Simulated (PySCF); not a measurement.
Bonds: Mo1-P2 2.495 Å, Mo1-C6 2.004 Å, Mo1-C8 2.043 Å, Mo1-C10 2.043 Å, Mo1-C12 2.043 Å, Mo1-C14 2.044 Å, C6-O7 1.147 Å, C8-O9 1.144 Å, C10-O11 1.144 Å, C12-O13 1.144 Å, C14-O15 1.144 Å. P2 carries H3, H4, H5.

All values are calculated (PySCF 2.14.0 with density-fitted response routines): shielding tensors at PBE0/pcSseg-1 (def2-TZVP on Mo) (GIAO), geometry: PBE0-D3(BJ)/def2-SVP. scalar relativity only through the core potential, single conformer, isolated molecule, fast rotation and ring inversion assumed for equivalent nuclei.

Scale: 13C (184.41 ppm) and 1H (31.27 ppm) against TMS; 31P (310.13 ppm) vs H3PO4; 17O (334.56 ppm) vs H2O (reference shieldings calculated alike).

| atoms | nucleus | count | δ (ppm) |
| --- | --- | --- | --- |
| C8/C10/C12/C14 | 13C | 4 | 218.0 |
| O9/O11/O13/O15 | 17O | 4 | 422.2 |
| H3/H4/H5 | 1H | 3 | 3.68 |
| P2 | 31P | 1 | ? |
| C6 | 13C | 1 | ? |
| O7 | 17O | 1 | 424.6 |

Estimate the values marked ?.

Results:


- C6: 220.8 ppm, carbon bonded to Mo, O
- P2: -176.4 ppm, phosphorus bonded to Mo, 3 H

Mo is described by an effective core potential, so it has no shielding of its own here; spin–orbit effects on the atoms bonded to it, which can be large, are absent, and the values of these neighbours are rough. Shifts are as computed, not scaled to solution data. Of 1211 compounds with measured shifts, 218 miss one by over three times the rms of a fit or turn the order of signals round; such compounds aren't used in these exercises. Unscaled 17O shifts of doubly bonded oxygen tend to come out too high, by tens of ppm or more. Experimental scales use liquid or dissolved standards, which lie at an offset from isolated H2O (liquid H2O: subtract about 36 ppm) and H3PO4.

Time and hardware: the PBE0/pcSseg-1 Mo:def2-TZVP NMR shielding run behind this (15 atoms in its input) took 3.1 min of wall time on one thread of AMD EPYC, with a peak memory of 1.5 GiB. The host was shared with other jobs, which can slow a run.
